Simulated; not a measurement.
Isolated molecules relaxed with PBE0-D4/def2-TZVP; ΔE leaves out vibrations. CBS: MP2 limit from def2 TZ/QZ plus the TZ coupled-cluster correction, frozen cores. This one scheme is used for every species. DFT in def2-TZVPP. B3LYP here is the variant with VWN-RPA as its local correlation; programs differ in this. For Ga outer-core shells are correlated without core-valence functions, which leaves a few kJ/mol of doubt a bond. Scalar relativity is left out up to krypton.

`[SiH3][B](Cl)[GaH2]` + CH₄ → `CB([SiH3])Cl` + `[GaH3]`  (formal exchange of groups at a B–Ga bond)

CCSD(T)/CBS gives -8.4 kJ/mol.

Problem. Another level gave -7.7 kJ/mol. Which?
A. PBE/def2-TZVPP
B. B3LYP/def2-TZVPP
C. BHLYP/def2-TZVPP
D. HF/def2-TZVPP

Solution. A. PBE -7.7, B3LYP -13.4, BHLYP -19.5, HF/def2-TZVPP -25.4 kJ/mol.

Largest T1 diagnostic among the species: 0.015.

From BLYP to BHLYP (50 % exact exchange), in def2-TZVPP and without D4, ΔE moves by −10.8 kJ/mol. At CCSD(T), def2-SVP lies −11.9 kJ/mol from the extrapolated value and def2-TZVPP −3.6 kJ/mol. In def2-TZVPP, CCSD(T) changes the Hartree–Fock value by +13.4 kJ/mol (the triples alone add +1.8 kJ/mol) and MP2 changes it by +10.3 kJ/mol.

CCSD(T)/CBS has its own doubt, a few kJ/mol and more with outer-core shells, so smaller differences from it don't rank the levels.

Wall-clock times of runs on species here (4 to 10 atoms): CCSD(T)/def2-SVP single point (4 runs), 0.2 to 7 s each; PBE0-D4/def2-TZVP vibrational analysis (4 runs), 1.7 s to 7.9 min each. They ran on 2 to 4 threads of Arm Neoverse N1 (where recorded). Some hosts were shared with other jobs. The program was a development build.
